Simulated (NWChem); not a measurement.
```
                     SMILES           formula       geometry optimised at
-  ------------------------  ----------------  --------------------------
A  [Cl][Nb]([OH])([Cl])=[S]          NbHSOCl2         PBE-D3(BJ)/def2-SVP
B             [NH2][Sn][Br]  SnNH2Br, singlet               PBE0/def2-SVP
C                   FB(F)Cl             BClF2  B3LYP/6-31G* (spherical d)
D               [Cl][Pb][I]    PbICl, singlet         PBE-D3(BJ)/def2-SVP
```

Q: Rank by lowest singlet excitation energy, lowest first, as NWChem gives it at B3LYP/def2-SVP, full TDDFT; def2 core potentials past Kr. Flexible species stand in one conformer each, which need not be the lowest.

A: D (2.71 eV), A (3.56 eV), B (3.94 eV), C (7.67 eV)
